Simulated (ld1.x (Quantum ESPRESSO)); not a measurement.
## Configuration tests for F (Z = 9) (PAW)

ld1.x (Quantum ESPRESSO) 7.5 input, shortened:

```
&input
   title='F', zed=9., rel=1, dft='PW91', iswitch=3,
   config='[He] 2s2 2p5 3d-2'
 /
 &inputp
   pseudotype=3, lpaw=.true., tm=.true., lloc=-1, rcloc=0.55,
   nlcc=.true., rcore=0.50,
   which_augfun='GAUSS', rmatch_augfun=0.45
 /
6
2S  1  0   2.00   0.00  0.45  0.55  0.0
2S  1  0   0.00  -1.00  0.45  0.55  0.0
2P  2  1   5.00   0.00  0.80  0.90  0.0
2P  2  1   0.00   1.85  0.80  0.90  0.0
3D  3  2  -2.00   0.35  0.65  0.85  0.0
3D  3  2  -2.00   3.15  0.65  0.85  0.0
 &test
   configts(1)='2s2 2p5'
 /
```

Energies are relative to the spin-unpolarised reference configuration 2s2 2p5; without spin polarisation the order of configurations can differ from experiment. The frozen-core shift is the all-electron ΔE with the core orbitals held at their reference shape minus the fully relaxed ΔE.

Its overlap operator is not positive definite in a basis up to 400 Ry (lowest eigenvalue d -299.46), so the file is unfit for use: the generalised eigenproblem breaks down once the basis is large enough, and its test numbers describe a broken file.

```json
{"valence configuration": "2s2 2p4", "charge": "+1", "ΔE all-electron (eV)": "19.494", "error AE − PS (meV)": "-1.5", "frozen-core shift (meV)": "+0.1"}
{"valence configuration": "2s2 2p3", "charge": "+2", "ΔE all-electron (eV)": "58.005", "error AE − PS (meV)": "-4.2", "frozen-core shift (meV)": "+0.8"}
{"valence configuration": "2s2 2p2", "charge": "+3", "ΔE all-electron (eV)": "118.793", "error AE − PS (meV)": "-10", "frozen-core shift (meV)": "+4.4"}
{"valence configuration": "2s1 2p5", "charge": "+1", "ΔE all-electron (eV)": "38.545", "error AE − PS (meV)": "-1.6", "frozen-core shift (meV)": "+0.6"}
{"valence configuration": "2s1 2p6", "charge": "0", "ΔE all-electron (eV)": "18.769", "error AE − PS (meV)": "-0.3", "frozen-core shift (meV)": "+0.4"}
{"valence configuration": "2s2 2p5.3", "charge": "-0.3", "ΔE all-electron (eV)": "-2.696", "error AE − PS (meV)": "+0.3", "frozen-core shift (meV)": "0.0"}
{"valence configuration": "2s2 2p1", "charge": "+4", "ΔE all-electron (eV)": "204.765", "error AE − PS (meV)": "-21", "frozen-core shift (meV)": "+16"}
```

Note: ghost state, extra bound levels that the all-electron valence spectrum of the same l lacks: s at -119.6 eV (d not tested). A true bound ghost makes a file unfit for plane-wave use.

The run behind this took 2.2 s of wall time on one thread (processor not recorded).
